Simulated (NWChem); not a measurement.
Species: AlNH₃ClF₂; SMILES of its parts N.[Cl][Al]([F])[F]

```xyz
8

Al     0.0175    -0.2555     0.2707
F      1.5518    -0.6964     0.7626
F     -1.2558    -1.0992     0.9469
Cl    -0.3031     1.7953    -0.1307
N      0.0125    -1.0621    -1.5665
H     -0.1363    -0.3529    -2.2866
H     -0.7309    -1.7593    -1.6434
H      0.9048    -1.5251    -1.7508
```
Atoms are numbered in this order, from 1.

All runs: NWChem. Pople sets run with spherical d functions. Geometry: optimised at PBE0/def2-SVP. GIAO values for the isolated, static molecule; σ is the absolute isotropic shielding, δ = σ(reference) − σ with the isolated reference molecule computed at the same levels (19F: trichlorofluoromethane, 1H: tetramethylsilane, 15N: ammonia).

```
level           σ Al1 (ppm)  δ F2 (ppm)  σ Cl4 (ppm)  δ N5 (ppm)  δ H6 (rotor mean) (ppm)
--------------  -----------  ----------  -----------  ----------  -----------------------
PBE0/pcSseg-1         495.3      -176.6       1012.0        33.7                     2.11
B3LYP/6-311G**        489.9      -179.4       1000.3        38.0                     1.83
B3LYP/6-31G*     (withheld)  (withheld)   (withheld)  (withheld)               (withheld)
```

Q: What belongs in the gaps?

A: 
- B3LYP/6-31G*, σ Al1 (ppm): 538.3
- B3LYP/6-31G*, δ F2 (ppm): -155.1
- B3LYP/6-31G*, σ Cl4 (ppm): 1027.6
- B3LYP/6-31G*, δ N5 (ppm): 20.2
- B3LYP/6-31G*, δ H6 (rotor mean) (ppm): 1.60
